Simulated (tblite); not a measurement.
Record of a relaxation.

Species: C2H11GeNSi.
Numbering: `[CH3:1][CH2:2][NH:3][SiH2:4][GeH3:5]` (hydrogens: H6, H7, H8 on C1; H9, H10 on C2; H11 on N3; H12, H13 on Si4; H14, H15, H16 on Ge5)

Computed with GFN2-xTB (tblite), gas phase: L-BFGS steps from a force-field or distance-geometry start until the largest atomic force falls under 0.01 eV/Å. 11 of its 192 geometries are shown.

Step 0: E = -447.9805 eV, largest atomic force 1.789 eV/Å
```
atom  x, y, z in Å  |  force x, y, z in eV/Å
C1     -2.490   -0.389   -0.112   -1.264   0.676   0.119
C2     -1.002   -0.398    0.145   -0.042  -0.323  -0.171
N3     -0.558    0.952   -0.149    1.126   0.008  -1.390
Si4     1.166    1.249    0.061   -0.586   1.036   0.398
Ge5     2.450   -0.648    0.180    0.204  -0.140  -0.065
H6     -2.888   -1.323   -0.530    0.127   0.205   0.523
H7     -2.991   -0.086    0.834   -0.026  -0.441  -0.770
H8     -2.731    0.414   -0.859    0.185  -0.728   0.607
H9     -0.762   -0.699    1.204   -0.092   0.407  -0.983
H10    -0.548   -1.136   -0.556    0.096   0.151   0.414
H11    -0.825    1.119   -1.162    0.315   0.015   1.591
H12     1.602    2.166   -1.006   -0.102  -0.136   0.007
H13     1.348    2.024    1.331   -0.207  -0.279  -0.337
H14     1.702   -1.882   -0.360    0.545   0.175   0.228
H15     3.719   -0.433   -0.698   -0.396  -0.460   0.566
H16     2.800   -0.921    1.666    0.116  -0.165  -0.736
```

Step 19: E = -448.4841 eV, largest atomic force 0.136 eV/Å
```
atom  x, y, z in Å  |  force x, y, z in eV/Å
C1     -2.554   -0.376   -0.097   -0.006  -0.026   0.014
C2     -1.035   -0.368    0.062   -0.021   0.022  -0.033
N3     -0.468    0.924   -0.255    0.002   0.000   0.009
Si4     1.175    1.313    0.075    0.013  -0.027  -0.038
Ge5     2.510   -0.621    0.189   -0.086   0.105  -0.002
H6     -2.899   -1.371   -0.363   -0.031  -0.049   0.041
H7     -3.053   -0.076    0.819    0.010   0.091   0.020
H8     -2.856    0.309   -0.888    0.022  -0.031  -0.019
H9     -0.762   -0.599    1.098    0.011  -0.060  -0.095
H10    -0.603   -1.151   -0.585   -0.021   0.028   0.030
H11    -0.882    1.313   -1.090    0.022  -0.012   0.013
H12     1.597    2.217   -0.994    0.047  -0.007  -0.037
H13     1.221    2.037    1.350    0.009  -0.034   0.092
H14     1.857   -1.874   -0.323   -0.001  -0.042  -0.013
H15     3.804   -0.622   -0.572    0.030   0.030  -0.011
H16     2.941   -1.047    1.563    0.000   0.012   0.028
```

Step 38: E = -448.5574 eV, largest atomic force 0.070 eV/Å
```
atom  x, y, z in Å  |  force x, y, z in eV/Å
C1     -2.572   -0.352   -0.056   -0.012   0.027   0.001
C2     -1.051   -0.394   -0.075   -0.005  -0.010   0.007
N3     -0.472    0.910   -0.291    0.024   0.001   0.001
Si4     1.153    1.276    0.124    0.029   0.044  -0.035
Ge5     2.522   -0.623    0.187   -0.025   0.032   0.033
H6     -2.963   -1.349    0.136   -0.034   0.059   0.000
H7     -2.934    0.330    0.711    0.052  -0.032   0.033
H8     -2.946   -0.006   -1.017   -0.027  -0.026  -0.035
H9     -0.675   -0.757    0.886   -0.010  -0.059   0.009
H10    -0.730   -1.106   -0.853    0.023  -0.019   0.003
H11    -0.902    1.398   -1.061   -0.013  -0.028  -0.008
H12     1.640    2.212   -0.888    0.005   0.069  -0.001
H13     1.165    1.905    1.456   -0.009  -0.023  -0.037
H14     1.979   -1.926   -0.338   -0.005   0.029   0.010
H15     3.846   -0.521   -0.517   -0.013  -0.002  -0.002
H16     2.933   -0.989    1.584    0.022  -0.063   0.020
```

Step 57: E = -448.5685 eV, largest atomic force 0.053 eV/Å
```
atom  x, y, z in Å  |  force x, y, z in eV/Å
C1     -2.558   -0.334   -0.045   -0.005  -0.004   0.013
C2     -1.040   -0.439   -0.107    0.002   0.002  -0.004
N3     -0.437    0.850   -0.344    0.016   0.016   0.005
Si4     1.149    1.291    0.129    0.025   0.045   0.014
Ge5     2.525   -0.598    0.217   -0.004  -0.016   0.007
H6     -2.994   -1.296    0.211    0.000  -0.008  -0.004
H7     -2.853    0.396    0.705    0.006  -0.001   0.001
H8     -2.952   -0.021   -1.010   -0.007   0.009   0.021
H9     -0.651   -0.821    0.842   -0.006  -0.004   0.006
H10    -0.759   -1.156   -0.894   -0.009  -0.016  -0.015
H11    -0.907    1.365   -1.070   -0.002   0.006  -0.021
H12     1.615    2.267   -0.859    0.000  -0.015   0.015
H13     1.128    1.923    1.462   -0.024  -0.026  -0.036
H14     1.940   -1.866   -0.345    0.014   0.003  -0.007
H15     3.845   -0.512   -0.497    0.004   0.002  -0.009
H16     2.941   -1.041    1.592   -0.011   0.007   0.014
```

Step 76: E = -448.5841 eV, largest atomic force 0.106 eV/Å
```
atom  x, y, z in Å  |  force x, y, z in eV/Å
C1     -2.505   -0.263    0.076   -0.016  -0.004   0.038
C2     -1.036   -0.511   -0.261   -0.004  -0.004   0.031
N3     -0.340    0.702   -0.615    0.036   0.017  -0.017
Si4     1.086    1.276    0.138    0.007   0.033  -0.004
Ge5     2.530   -0.561    0.268   -0.025  -0.025   0.033
H6     -2.976   -1.176    0.437    0.071   0.030  -0.020
H7     -2.594    0.502    0.848    0.043  -0.054  -0.052
H8     -3.050    0.071   -0.806    0.046   0.031   0.010
H9     -0.526   -0.941    0.606   -0.032  -0.034   0.000
H10    -0.965   -1.241   -1.082   -0.058   0.042   0.013
H11    -0.846    1.260   -1.281   -0.026   0.051  -0.012
H12     1.634    2.327   -0.725   -0.095  -0.046  -0.011
H13     0.840    1.863    1.474    0.034  -0.071  -0.065
H14     2.006   -1.807   -0.396    0.020   0.007   0.008
H15     3.897   -0.432   -0.345   -0.023   0.028   0.036
H16     2.838   -1.062    1.652    0.023   0.000   0.012
```

Step 96: E = -448.6370 eV, largest atomic force 0.079 eV/Å
```
atom  x, y, z in Å  |  force x, y, z in eV/Å
C1     -2.341   -0.145    0.254    0.013  -0.006  -0.034
C2     -1.086   -0.588   -0.492    0.000  -0.013  -0.061
N3     -0.277    0.525   -0.930    0.024  -0.046   0.060
Si4     0.952    1.178    0.075    0.016   0.001  -0.020
Ge5     2.508   -0.535    0.377    0.021  -0.029  -0.012
H6     -2.850   -1.004    0.679   -0.029  -0.011   0.035
H7     -2.067    0.544    1.050   -0.029  -0.053   0.019
H8     -3.026    0.363   -0.421   -0.005   0.030  -0.015
H9     -0.474   -1.210    0.169    0.035   0.012  -0.029
H10    -1.357   -1.194   -1.365   -0.062  -0.001   0.025
H11    -0.805    1.159   -1.509   -0.035   0.013  -0.014
H12     1.458    2.312   -0.690    0.045   0.031  -0.016
H13     0.496    1.665    1.391    0.022   0.038   0.020
H14     2.266   -1.806   -0.386   -0.023  -0.002  -0.011
H15     3.925   -0.213    0.005    0.016   0.038   0.001
H16     2.669   -1.044    1.782   -0.012  -0.001   0.051
```

Step 115: E = -448.6535 eV, largest atomic force 0.041 eV/Å
```
atom  x, y, z in Å  |  force x, y, z in eV/Å
C1     -2.319   -0.166    0.308    0.020  -0.020  -0.029
C2     -1.122   -0.597   -0.536   -0.008  -0.006  -0.019
N3     -0.299    0.512   -0.954    0.009   0.009   0.004
Si4     0.956    1.170    0.016    0.010   0.002   0.017
Ge5     2.507   -0.527    0.417   -0.012  -0.002  -0.005
H6     -2.944   -1.020    0.557    0.036   0.004   0.005
H7     -1.974    0.302    1.226   -0.019   0.019   0.024
H8     -2.921    0.554   -0.244   -0.008  -0.005   0.021
H9     -0.490   -1.282    0.036    0.007  -0.015   0.025
H10    -1.477   -1.130   -1.425   -0.018  -0.011  -0.034
H11    -0.823    1.161   -1.522   -0.027   0.009  -0.003
H12     1.493    2.246   -0.814    0.026   0.017  -0.019
H13     0.539    1.760    1.304    0.007   0.001  -0.008
H14     2.355   -1.809   -0.352   -0.015   0.001  -0.008
H15     3.932   -0.148    0.133   -0.011  -0.001   0.020
H16     2.582   -1.018    1.837    0.005   0.000   0.010
```

Step 134: E = -448.6589 eV, largest atomic force 0.041 eV/Å
```
atom  x, y, z in Å  |  force x, y, z in eV/Å
C1     -2.307   -0.201    0.323    0.008   0.000  -0.032
C2     -1.121   -0.577   -0.563    0.001   0.008  -0.017
N3     -0.317    0.558   -0.949   -0.022   0.017   0.019
Si4     0.975    1.189   -0.009    0.002  -0.023  -0.006
Ge5     2.475   -0.541    0.433   -0.020  -0.022   0.020
H6     -2.868   -1.092    0.591   -0.017   0.002   0.024
H7     -1.960    0.287    1.231   -0.002  -0.010  -0.017
H8     -2.972    0.480   -0.207    0.020  -0.008   0.030
H9     -0.476   -1.282   -0.030    0.037   0.013   0.003
H10    -1.490   -1.076   -1.468    0.011   0.018   0.013
H11    -0.869    1.234   -1.460    0.002  -0.019  -0.007
H12     1.563    2.208   -0.878   -0.013   0.015  -0.001
H13     0.607    1.837    1.267   -0.010   0.003  -0.017
H14     2.341   -1.824   -0.338   -0.003   0.018  -0.019
H15     3.906   -0.153    0.190   -0.002  -0.034   0.023
H16     2.505   -1.038    1.855    0.008   0.020  -0.014
```

Step 153: E = -448.6701 eV, largest atomic force 0.030 eV/Å
```
atom  x, y, z in Å  |  force x, y, z in eV/Å
C1     -2.138   -0.288    0.435    0.017   0.018  -0.007
C2     -1.096   -0.551   -0.651   -0.014   0.011   0.012
N3     -0.346    0.622   -1.030   -0.015   0.001  -0.006
Si4     0.969    1.257   -0.125    0.001   0.003  -0.030
Ge5     2.323   -0.536    0.496   -0.008   0.004   0.027
H6     -2.668   -1.205    0.680   -0.006   0.013  -0.012
H7     -1.652    0.087    1.333    0.000   0.002  -0.005
H8     -2.859    0.455    0.096    0.005  -0.019   0.010
H9     -0.382   -1.300   -0.293    0.011  -0.005   0.011
H10    -1.591   -0.953   -1.542   -0.001  -0.019  -0.002
H11    -0.931    1.296   -1.502   -0.012   0.006   0.002
H12     1.619    2.176   -1.061    0.005  -0.004   0.012
H13     0.608    2.028    1.081    0.005  -0.002   0.009
H14     2.262   -1.783   -0.339    0.018   0.001  -0.011
H15     3.791   -0.228    0.531    0.007   0.001  -0.010
H16     2.083   -1.069    1.883   -0.012  -0.012   0.001
```

Step 172: E = -448.6725 eV, largest atomic force 0.094 eV/Å
```
atom  x, y, z in Å  |  force x, y, z in eV/Å
C1     -2.065   -0.311    0.480   -0.007  -0.041   0.018
C2     -1.088   -0.543   -0.670   -0.008  -0.014   0.033
N3     -0.372    0.648   -1.059   -0.003  -0.011  -0.021
Si4     0.972    1.273   -0.191   -0.034   0.071  -0.051
Ge5     2.255   -0.533    0.514    0.048  -0.060   0.025
H6     -2.583   -1.234    0.729   -0.018  -0.005  -0.012
H7     -1.531    0.035    1.363    0.011   0.020  -0.024
H8     -2.802    0.440    0.201   -0.009   0.007   0.015
H9     -0.346   -1.292   -0.374    0.006  -0.014   0.029
H10    -1.630   -0.934   -1.538    0.005   0.020  -0.011
H11    -0.993    1.319   -1.487    0.034   0.030  -0.001
H12     1.655    2.140   -1.154    0.000  -0.019  -0.002
H13     0.645    2.104    0.984   -0.014   0.003   0.022
H14     2.334   -1.730   -0.390    0.005  -0.005  -0.021
H15     3.703   -0.219    0.759   -0.009   0.013   0.003
H16     1.838   -1.154    1.821   -0.006   0.005  -0.003
```

Step 191: E = -448.6761 eV, largest atomic force 0.008 eV/Å
```
atom  x, y, z in Å  |  force x, y, z in eV/Å
C1     -2.082   -0.286    0.495   -0.001  -0.005   0.006
C2     -1.097   -0.552   -0.641    0.001  -0.002   0.002
N3     -0.372    0.623   -1.060    0.003  -0.002   0.001
Si4     0.974    1.264   -0.206    0.002   0.002   0.001
Ge5     2.273   -0.539    0.496   -0.004   0.001   0.004
H6     -2.606   -1.199    0.763   -0.001  -0.001   0.000
H7     -1.550    0.084    1.369    0.001   0.001   0.001
H8     -2.815    0.461    0.195   -0.002   0.003  -0.005
H9     -0.361   -1.296   -0.316   -0.001   0.002  -0.001
H10    -1.633   -0.963   -1.504    0.000   0.000  -0.003
H11    -0.980    1.292   -1.510   -0.003   0.001  -0.002
H12     1.649    2.116   -1.185    0.000   0.002   0.000
H13     0.649    2.101    0.967    0.000  -0.001  -0.001
H14     2.513   -1.643   -0.493    0.000  -0.003  -0.003
H15     3.663   -0.165    0.919    0.008   0.001   0.000
H16     1.767   -1.289    1.699   -0.002   0.000  -0.001
```

Problem. Summarise the path.

Solution. The energy falls by 16.04 kcal/mol from step 0 to step 191; nine tenths of that is first reached at step 84. It rises by more than 0.2 meV at steps 73, 80 and 175. The largest force goes from 1.789 to 0.008 eV/Å. Among the bonds Ge5–H15 changes most, from 1.558 to 1.501 Å; the atoms move by 1.062 Å rms after alignment.

Problem. Follow the three bonds and two angles with the largest change from start to end.

Solution. 
```tsv
step	E above end (kcal/mol)	largest force (eV/Å)	Ge5–H15 (Å)	N3–H11 (Å)	Ge5–H16 (Å)	H15–Ge5–H16 (°)	C1–C2–N3 (°)
0	16.04	1.789	1.558	1.061	1.551	112.4	105.1
8	5.75	0.241	1.491	1.009	1.490	103.9	109.6
17	4.51	0.115	1.502	1.009	1.502	102.5	112.0
25	3.90	0.160	1.509	1.009	1.509	101.8	112.6
33	3.06	0.288	1.509	1.007	1.506	101.1	112.4
42	2.63	0.070	1.504	1.008	1.505	102.4	111.9
50	2.54	0.062	1.502	1.008	1.504	102.2	111.4
58	2.47	0.055	1.502	1.007	1.504	102.1	111.3
66	2.43	0.051	1.502	1.006	1.504	102.7	111.2
75	2.19	0.082	1.506	1.006	1.505	102.7	112.1
83	1.69	0.089	1.500	1.008	1.505	102.0	113.9
91	1.07	0.086	1.503	1.009	1.506	102.4	113.2
100	0.81	0.057	1.502	1.010	1.505	101.9	112.6
108	0.59	0.096	1.504	1.009	1.504	101.9	113.0
116	0.51	0.033	1.502	1.010	1.505	102.2	112.8
125	0.46	0.048	1.502	1.010	1.506	101.6	112.9
133	0.40	0.038	1.502	1.010	1.506	102.5	113.2
141	0.24	0.129	1.505	1.008	1.506	102.9	113.6
149	0.15	0.029	1.501	1.009	1.505	102.1	113.7
158	0.12	0.021	1.501	1.010	1.505	102.3	113.5
166	0.11	0.017	1.501	1.010	1.505	102.4	113.4
174	0.05	0.076	1.501	1.009	1.501	102.4	113.2
183	0.00	0.020	1.502	1.009	1.506	102.3	113.6
191	0.00	0.008	1.501	1.009	1.506	102.2	113.5
```

What follows is the cost of the whole relaxation. On one thread, Arm Neoverse V2 (aarch64), shared host with 192 logical CPUs at a one-minute load of 92, this took 1.0 s.
